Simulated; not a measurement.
Input (B3LYP-D3(BJ)/def2-TZVP):

Input:
```yaml
crystal:
  periodic: [false, false, false]
  atoms:
    - {symbol: C, position_ang: [-3.17022035, 0.44810581, -0.28730841]}
    - {symbol: C, position_ang: [-1.79428404, 0.68330050, 0.32343488]}
    - {symbol: C, position_ang: [-0.78507988, -0.36714114, -0.13448891]}
    - {symbol: C, position_ang: [0.59608766, -0.12915043, 0.47180053]}
    - {symbol: C, position_ang: [1.59641761, -1.17316879, 0.00230307]}
    - {symbol: S, position_ang: [3.26395883, -0.86036070, 0.68308476]}
    - {symbol: C, position_ang: [3.66880884, 0.57731832, -0.13128016]}
    - {symbol: H, position_ang: [-3.87266134, 1.20679671, 0.04930804]}
    - {symbol: H, position_ang: [-3.11762753, 0.48686814, -1.37325775]}
    - {symbol: H, position_ang: [-3.55435503, -0.52781333, 0.00147890]}
    - {symbol: H, position_ang: [-1.43549137, 1.67519248, 0.03970479]}
    - {symbol: H, position_ang: [-1.87081295, 0.65841034, 1.41263190]}
    - {symbol: H, position_ang: [-0.71102908, -0.34454195, -1.22459804]}
    - {symbol: H, position_ang: [-1.14095106, -1.35966767, 0.15211048]}
    - {symbol: H, position_ang: [0.95663496, 0.86245248, 0.18745289]}
    - {symbol: H, position_ang: [0.53059551, -0.15902597, 1.56166231]}
    - {symbol: H, position_ang: [1.68257252, -1.17894882, -1.08472326]}
    - {symbol: H, position_ang: [1.32093989, -2.16961253, 0.34562386]}
    - {symbol: H, position_ang: [4.58764978, 1.03824686, 0.16953861]}
    - {symbol: H, position_ang: [3.31202697, 0.71651582, -1.13401161]}
basis:
  gaussian:
    orbitals: def2-TZVP
hamiltonian:
  xc: b3lyp
  dispersion: d3bj
magnetization: {spin_polarized: true, initial_magnetization: 1}
relax: {f_tol: 0.002, max_steps: 150}
```

Output:

```
Functional definition: B3LYP
integrals: 0.31 GiB planned
1923 factors; their error is unknown
0.37 GiB of the device are held for the grids
2.09 GiB of device memory are held for the factors and their scratch space
mean field: 2.47 GiB planned
mean field evaluation 1: about -17250.4536 eV, gradient 6.7e1 eV
mean field evaluation 2: about -17226.4275 eV, gradient 9.3e1 eV
mean field evaluation 4: about -17271.8061 eV, gradient 5.8e0 eV
mean field evaluation 8: about -17271.9763 eV, gradient 3.0e-1 eV
mean field evaluation 16: about -17271.9477 eV, gradient 7.3e-3 eV
mean field -17271.94765484 eV, -634.7323689688 hartree, gradient 4.5e-5 eV, S^2 0.755645; 0 other end points of the search recorded, 0 dependent functions left out
the calculation of the forces begins
reference -17271.94800855 eV, -634.7323819674 hartree; 33, 32 occupied and 268, 269 virtual orbitals, 1923 factors
relax step   1: F+E_penalty+E_count = -17272.74176544 eV  Δ(F+E_penalty+E_count) = +0.000e0 eV  max|allowed force component| = 3.330e-1 eV/Å  Δτ_max = 0.0000 Å  (35 SCF iters, accepted)
these checks for a lower state are left out or cut short: starts, cluster_reference, orbital_swaps, neighbouring_geometries, increment
integrals: 0.31 GiB planned
1923 factors; their error is unknown
0.37 GiB of the device are held for the grids
2.08 GiB of device memory are held for the factors and their scratch space
mean field: 2.45 GiB planned
mean field -17271.98852336 eV, -634.7338708593 hartree, gradient 1.3e-5 eV, S^2 0.755719; 0 other end points of the search recorded, 0 dependent functions left out
the calculation of the forces begins
reference -17271.98888132 eV, -634.7338840139 hartree; 33, 32 occupied and 268, 269 virtual orbitals, 1923 factors
relax step   2: F+E_penalty+E_count = -17272.77351016 eV  Δ(F+E_penalty+E_count) = -3.174e-2 eV  max|allowed force component| = 3.180e-1 eV/Å  Δτ_max = 0.1340 Å  (35 SCF iters, accepted)
these checks for a lower state are left out or cut short: starts, cluster_reference, orbital_swaps, neighbouring_geometries, increment
integrals: 0.31 GiB planned
1923 factors; their error is unknown
0.37 GiB of the device are held for the grids
2.09 GiB of device memory are held for the factors and their scratch space
mean field: 2.45 GiB planned
mean field evaluation 32: about -17271.9928 eV, gradient 5.7e-4 eV
mean field -17271.99282043 eV, -634.7340287734 hartree, gradient 1.9e-5 eV, S^2 0.755715; 0 other end points of the search recorded, 0 dependent functions left out
the calculation of the forces begins
reference -17271.99317829 eV, -634.7340419246 hartree; 33, 32 occupied and 268, 269 virtual orbitals, 1923 factors
relax step   3: F+E_penalty+E_count = -17272.77877096 eV  Δ(F+E_penalty+E_count) = -5.261e-3 eV  max|allowed force component| = 1.423e-1 eV/Å  Δτ_max = 0.0195 Å  (35 SCF iters, accepted)
these checks for a lower state are left out or cut short: starts, cluster_reference, orbital_swaps, neighbouring_geometries, increment
integrals: 0.31 GiB planned
1923 factors; their error is unknown
0.37 GiB of the device are held for the grids
2.09 GiB of device memory are held for the factors and their scratch space
mean field: 2.45 GiB planned
mean field -17271.99299756 eV, -634.7340352830 hartree, gradient 2.0e-5 eV, S^2 0.755692; 0 other end points of the search recorded, 0 dependent functions left out
the calculation of the forces begins
reference -17271.99335461 eV, -634.7340484042 hartree; 33, 32 occupied and 268, 269 virtual orbitals, 1923 factors
relax step   4: F+E_penalty+E_count = -17272.77954951 eV  Δ(F+E_penalty+E_count) = -7.785e-4 eV  max|allowed force component| = 8.787e-2 eV/Å  Δτ_max = 0.0429 Å  (35 SCF iters, accepted)
these checks for a lower state are left out or cut short: starts, cluster_reference, orbital_swaps, neighbouring_geometries, increment
integrals: 0.31 GiB planned
1923 factors; their error is unknown
0.37 GiB of the device are held for the grids
2.09 GiB of device memory are held for the factors and their scratch space
mean field: 2.45 GiB planned
mean field -17271.97861431 eV, -634.7335067083 hartree, gradient 1.8e-5 eV, S^2 0.755656; 0 other end points of the search recorded, 0 dependent functions left out
the calculation of the forces begins
reference -17271.97897171 eV, -634.7335198426 hartree; 33, 32 occupied and 268, 269 virtual orbitals, 1923 factors
relax step   5: F+E_penalty+E_count = -17272.76534840 eV  Δ(F+E_penalty+E_count) = +1.420e-2 eV  max|allowed force component| = 5.169e-1 eV/Å  Δτ_max = 0.0406 Å  (35 SCF iters, rejected (line search))
these checks for a lower state are left out or cut short: starts, cluster_reference, orbital_swaps, neighbouring_geometries, increment
integrals: 0.31 GiB planned
1923 factors; their error is unknown
0.37 GiB of the device are held for the grids
2.08 GiB of device memory are held for the factors and their scratch space
mean field: 2.45 GiB planned
mean field -17271.99392963 eV, -634.7340695357 hartree, gradient 1.4e-5 eV, S^2 0.755689; 0 other end points of the search recorded, 0 dependent functions left out
the calculation of the forces begins
reference -17271.99428675 eV, -634.7340826598 hartree; 33, 32 occupied and 268, 269 virtual orbitals, 1923 factors
relax step   6: F+E_penalty+E_count = -17272.78018153 eV  Δ(F+E_penalty+E_count) = -6.320e-4 eV  max|allowed force component| = 1.261e-2 eV/Å  Δτ_max = 0.0182 Å  (34 SCF iters, accepted)
these checks for a lower state are left out or cut short: starts, cluster_reference, orbital_swaps, neighbouring_geometries, increment
integrals: 0.31 GiB planned
1923 factors; their error is unknown
0.37 GiB of the device are held for the grids
2.08 GiB of device memory are held for the factors and their scratch space
mean field: 2.45 GiB planned
mean field -17271.99396128 eV, -634.7340706989 hartree, gradient 1.4e-5 eV, S^2 0.755687; 0 other end points of the search recorded, 0 dependent functions left out
the calculation of the forces begins
reference -17271.99431838 eV, -634.7340838222 hartree; 33, 32 occupied and 268, 269 virtual orbitals, 1923 factors
relax step   7: F+E_penalty+E_count = -17272.78026262 eV  Δ(F+E_penalty+E_count) = -8.109e-5 eV  max|allowed force component| = 3.098e-3 eV/Å  Δτ_max = 0.0069 Å  (36 SCF iters, accepted)
these checks for a lower state are left out or cut short: starts, cluster_reference, orbital_swaps, neighbouring_geometries, increment
integrals: 0.31 GiB planned
1923 factors; their error is unknown
0.37 GiB of the device are held for the grids
2.08 GiB of device memory are held for the factors and their scratch space
mean field: 2.45 GiB planned
mean field evaluation 64: about -17272.0229 eV, gradient 5.5e-1 eV
mean field -17271.99408300 eV, -634.7340751721 hartree, gradient 1.4e-5 eV, S^2 0.755684; 0 other end points of the search recorded, 0 dependent functions left out
the calculation of the forces begins
reference -17271.99444012 eV, -634.7340882963 hartree; 33, 32 occupied and 268, 269 virtual orbitals, 1923 factors
relax step   8: F+E_penalty+E_count = -17272.78029623 eV  Δ(F+E_penalty+E_count) = -3.361e-5 eV  max|allowed force component| = 4.673e-3 eV/Å  Δτ_max = 0.0106 Å  (36 SCF iters, accepted)
these checks for a lower state are left out or cut short: starts, cluster_reference, orbital_swaps, neighbouring_geometries, increment
integrals: 0.31 GiB planned
1923 factors; their error is unknown
0.37 GiB of the device are held for the grids
2.08 GiB of device memory are held for the factors and their scratch space
mean field: 2.45 GiB planned
mean field -17271.99423256 eV, -634.7340806684 hartree, gradient 1.4e-5 eV, S^2 0.755685; 0 other end points of the search recorded, 0 dependent functions left out
the calculation of the forces begins
reference -17271.99458976 eV, -634.7340937951 hartree; 33, 32 occupied and 268, 269 virtual orbitals, 1923 factors
relax step   9: F+E_penalty+E_count = -17272.78031438 eV  Δ(F+E_penalty+E_count) = -1.815e-5 eV  max|allowed force component| = 2.654e-3 eV/Å  Δτ_max = 0.0098 Å  (36 SCF iters, accepted)
these checks for a lower state are left out or cut short: starts, cluster_reference, orbital_swaps, neighbouring_geometries, increment
integrals: 0.31 GiB planned
1923 factors; their error is unknown
0.37 GiB of the device are held for the grids
2.08 GiB of device memory are held for the factors and their scratch space
mean field: 2.45 GiB planned
mean field -17271.99423945 eV, -634.7340809214 hartree, gradient 1.4e-5 eV, S^2 0.755685; 0 other end points of the search recorded, 0 dependent functions left out
the calculation of the forces begins
reference -17271.99459669 eV, -634.7340940498 hartree; 33, 32 occupied and 268, 269 virtual orbitals, 1923 factors
relax step  10: F+E_penalty+E_count = -17272.78031957 eV  Δ(F+E_penalty+E_count) = -5.189e-6 eV  max|allowed force component| = 1.568e-3 eV/Å  Δτ_max = 0.0048 Å  (36 SCF iters, accepted)
these checks for a lower state are left out or cut short: starts, cluster_reference, orbital_swaps, neighbouring_geometries, increment
integrals: 0.31 GiB planned
1923 factors; their error is unknown
0.37 GiB of the device are held for the grids
2.08 GiB of device memory are held for the factors and their scratch space
mean field: 2.45 GiB planned
mean field -17271.99426515 eV, -634.7340818660 hartree, gradient 1.4e-5 eV, S^2 0.755686; 0 other end points of the search recorded, 0 dependent functions left out
the calculation of the forces begins
reference -17271.99462242 eV, -634.7340949954 hartree; 33, 32 occupied and 268, 269 virtual orbitals, 1923 factors
relax step  11: F+E_penalty+E_count = -17272.78032152 eV  Δ(F+E_penalty+E_count) = -1.953e-6 eV  max|allowed force component| = 8.578e-4 eV/Å  Δτ_max = 0.0027 Å  (35 SCF iters, accepted)
integrals: 0.31 GiB planned
1923 factors; their error is unknown
0.37 GiB of the device are held for the grids
2.08 GiB of device memory are held for the factors and their scratch space
mean field: 2.45 GiB planned
mean field evaluation 96: about -17271.9943 eV, gradient 6.7e-3 eV
mean field -17271.99426515 eV, -634.7340818660 hartree, gradient 1.4e-5 eV, S^2 0.755686; 1 other end points of the search recorded, 0 dependent functions left out
the calculation of the forces begins
reference -17271.99462242 eV, -634.7340949954 hartree; 33, 32 occupied and 268, 269 virtual orbitals, 1923 factors
Total energy: -17272.78067879 eV, -634.7629820344 hartree
Atom 0 at    -3.210490     0.428545    -0.283355 Å, force     0.000328    -0.000335     0.000030 eV/Å
Atom 1 at    -1.828399     0.677780     0.313078 Å, force     0.000305     0.000384     0.000151 eV/Å
Atom 2 at    -0.791634    -0.351318    -0.131858 Å, force     0.000061    -0.000722    -0.000267 eV/Å
Atom 3 at     0.593273    -0.102723     0.462162 Å, force     0.000193     0.000309     0.000389 eV/Å
Atom 4 at     1.612477    -1.140905     0.008489 Å, force    -0.000445     0.000413     0.000154 eV/Å
Atom 5 at     3.282403    -0.892655     0.687164 Å, force    -0.000586     0.000469    -0.000421 eV/Å
Atom 6 at     3.795952     0.502788    -0.145440 Å, force    -0.000460    -0.000858     0.000204 eV/Å
Atom 7 at    -3.930776     1.177167     0.051173 Å, force     0.000006     0.000144     0.000034 eV/Å
Atom 8 at    -3.179131     0.461167    -1.375115 Å, force    -0.000052    -0.000054    -0.000002 eV/Å
Atom 9 at    -3.592198    -0.553490     0.006258 Å, force    -0.000137     0.000011     0.000032 eV/Å
Atom 10 at    -1.482856     1.678412     0.034481 Å, force     0.000096     0.000064     0.000012 eV/Å
Atom 11 at    -1.893278     0.672175     1.405777 Å, force     0.000037     0.000151     0.000003 eV/Å
Atom 12 at    -0.725475    -0.347151    -1.225667 Å, force     0.000086    -0.000085    -0.000257 eV/Å
Atom 13 at    -1.135112    -1.353742     0.147694 Å, force    -0.000208    -0.000220     0.000007 eV/Å
Atom 14 at     0.943722     0.892905     0.178738 Å, force     0.000251     0.000065     0.000035 eV/Å
Atom 15 at     0.537318    -0.110142     1.554107 Å, force    -0.000086    -0.000106     0.000127 eV/Å
Atom 16 at     1.694324    -1.164740    -1.080380 Å, force     0.000115    -0.000205    -0.000145 eV/Å
Atom 17 at     1.321908    -2.140445     0.336648 Å, force    -0.000021    -0.000150    -0.000160 eV/Å
Atom 18 at     4.745421     0.927780     0.139557 Å, force     0.000164     0.000529    -0.000237 eV/Å
Atom 19 at     3.305730     0.822369    -1.053043 Å, force     0.000353     0.000195     0.000309 eV/Å
Dipole moment:    -0.312288     0.004412    -0.133449 e Å
```
